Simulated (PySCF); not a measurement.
cis-Si(py)2Cl4, C10H10Cl4N2Si.
Structure used (PBE0-D3(BJ)/def2-SVP), in Å, numbered top down from 1:
```
atom  x, y, z in Å
Si1   -1.4679   -0.0553   -1.4789
N2    -1.3756   -0.0350    0.6062
C3    -0.6167    0.8382    1.2785
C4    -0.5879    0.8779    2.6656
C5    -1.3883   -0.0098    3.3787
C6    -2.1859   -0.9056    2.6726
C7    -2.1503   -0.8917    1.2849
H8    -0.0451    1.5404    0.6707
H9     0.0493    1.6062    3.1692
H10   -1.3958    0.0010    4.4711
H11   -2.8379   -1.6156    3.1831
H12   -2.7495   -1.5717    0.6784
Cl13  -1.3119   -0.0766   -3.6077
N14    0.6162    0.0042   -1.3623
C15    1.3096   -0.8148   -0.5628
C16    2.6966   -0.8017   -0.5169
C17    3.3879    0.0807   -1.3423
C18    2.6604    0.9191   -2.1816
C19    1.2738    0.8553   -2.1610
H20    0.7209   -1.5171    0.0284
H21    3.2183   -1.4863    0.1534
H22    4.4801    0.1097   -1.3363
H23    3.1531    1.6222   -2.8543
H24    0.6509    1.4891   -2.7930
Cl25  -3.5977   -0.1083   -1.3459
Cl26  -1.3930    2.1314   -1.3558
Cl27  -1.2663   -2.2316   -1.3214
```

Method: PySCF 2.14.0, density-fitted response routines, TDDFT wB97X-D/def2-SVPD, vertical, gas phase, core orbitals frozen in the response.

Ground-to-excited transition dipoles (e·a0, same axes as the geometry; the sign carries no meaning), for the states with f of 0.002 or more among the lowest 8:

```csv
state,E (eV),μx,μy,μz
S1,5.168,-0.288,-0.479,0.293
S2,5.197,0.129,-0.010,0.152
S3,5.225,0.126,0.091,-0.123
S4,5.273,-0.085,-0.002,-0.091
S5,5.534,-0.090,-0.004,-0.090
S7,5.603,-0.071,-0.072,0.070
S8,5.696,0.126,0.005,0.129
```

Problem. Work out the oscillator strengths.

Solution. f = (2/3) ΔE |μ|² with ΔE in hartree (27.2114 eV).

| state | \|μ\|² (au) | \|μ\| (D) | f |
| --- | --- | --- | --- |
| S1 | 0.398 | 1.60 | 0.050 |
| S2 | 0.040 | 0.51 | 0.005 |
| S3 | 0.040 | 0.51 | 0.005 |
| S4 | 0.016 | 0.32 | 0.002 |
| S5 | 0.016 | 0.32 | 0.002 |
| S7 | 0.015 | 0.31 | 0.002 |
| S8 | 0.032 | 0.46 | 0.005 |

Problem. Which bond between heavy atoms lies closest to the direction of the S1 transition dipole?

Solution. N2–C7, C4–C5, C16–C17 and N14–C19, at 10° from it; next Si1–Cl26 and Si1–Cl27 at 42°.

Problem. What peak molar absorption coefficient would the strongest computed level give as a lone Gaussian band 0.4 eV wide at half height?

Solution. ε(max) = 2.175×10⁸ f / FWHM, with the width in cm⁻¹. S1: 2.175×10⁸ × 0.0503 / 3226 ≈ 3400 L mol⁻¹ cm⁻¹.

Hardware: 2 threads of an Intel Xeon Platinum 8488C, shared host. Cost: 7.3 min wall, 16 min CPU (with the writing of density and orbital grids), 3.8 GiB resident at most.

One conformer stands for the species.
